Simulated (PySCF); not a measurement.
# Radial density of Rf⁸⁴⁺ (rutherfordium, charge +84)

B2PLYP, [Ar] 3d2, high-spin 3F determinant. Computed with PySCF 2.14 in an even-tempered Gaussian basis (16 s from 32 bohr⁻², ratio 2.5; 13 p from 42 bohr⁻², ratio 2.5; 7 d from 42 bohr⁻², ratio 2.5; 4 f from 150 bohr⁻², ratio 2.7; 3 g from 220 bohr⁻², ratio 2.7), with scalar relativity by spin-free X2C-1e.

```csv
r (bohr),4πr²ρ (e/bohr),4πr²(ρα − ρβ)
0.0150,133.0,0.0899
0.0253,180.6,0.8714
0.0426,173.9,5.4448
0.0716,90.54,16.8180
0.120,98.71,16.0752
0.202,14.28,2.1178
0.341,0.09549,0.0176
```

Densities and radii are taken from the X2C orbitals without a picture-change correction, which distorts them close to the nucleus.

Spin-orbit coupling is strong in this species (close to jj coupling), so the high-spin LS determinant is a model state, not a physical level.
